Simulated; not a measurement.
All-electron atom: Er XXVIII in [Ar] 3d10 4s2 4p5.75 4d5 4f0.25 (fractional occupations, a model configuration).

Method: Dirac Kohn-Sham, PBE, spin-unpolarised, spherical densities, point nucleus; open shells are shared between the two j in proportion to 2j + 1; computed with a radial shooting solver on a logarithmic mesh with Libxc functionals.

Energy parts (hartree):
part                       energy
total                 -12749.6795
kinetic                14114.1184
electron-nucleus      -30099.3581
Hartree                 3478.6334
exchange-correlation    -243.0732

Orbitals (lengths in bohr, moments of r in powers of bohr; r(90%) holds 90 % of the orbital's charge):
orbital      occ.  eigenvalue (hartree)  <1/r>  r(90%)       <r^4>      <r>  small-component weight
1s1/2           2             -2140.202  77.59  0.0369   8.641e-07  0.02037                6.48e-02
2s1/2           2             -387.8359  18.66   0.134   0.0001336  0.08587                1.45e-02
2p1/2           2             -370.9998  18.63   0.118  0.00008182  0.07146                1.45e-02
2p3/2           4             -337.3037  16.15   0.128   0.0001117  0.07874                1.33e-02
3s1/2           2             -112.8720  6.870   0.328    0.004930   0.2236                4.72e-03
3p1/2           2             -105.5483  6.784   0.320    0.004408   0.2133                4.66e-03
3p3/2           4             -98.37385  6.155   0.339    0.005518   0.2266                4.33e-03
3d3/2           4             -85.95067  6.035   0.310    0.003829   0.1995                4.20e-03
3d5/2           6             -84.37859  5.882   0.315    0.004100   0.2036                4.11e-03
4s1/2           2             -46.02529  3.119   0.670     0.08773   0.4718                1.80e-03
4p1/2     1.91667             -42.99063  3.041   0.678     0.09118   0.4727                1.74e-03
4p3/2     3.83333             -40.98624  2.838   0.707      0.1084   0.4945                1.64e-03
4d3/2           2             -35.98424  2.702   0.719      0.1132   0.4919                1.51e-03
4d5/2           3             -35.56704  2.654   0.727      0.1186   0.4982                1.49e-03
4f5/2    0.107143             -29.59905  2.434   0.714      0.1068   0.4765                1.26e-03
4f7/2    0.142857             -29.49791  2.418   0.717      0.1087   0.4790                1.25e-03

The highest occupied level is 4f7/2 at -802.68 eV. The density falls to 0.001 e/bohr^3 at r = 1.30 bohr. Summed over all electrons, <r^2> = 4.512 bohr^2, which gives a Langevin (diamagnetic) susceptibility term of -3.57 x 10^-6 cm^3/mol.

Time and hardware: the run behind this took 0.17 s (wall time) on one thread (processor not recorded).
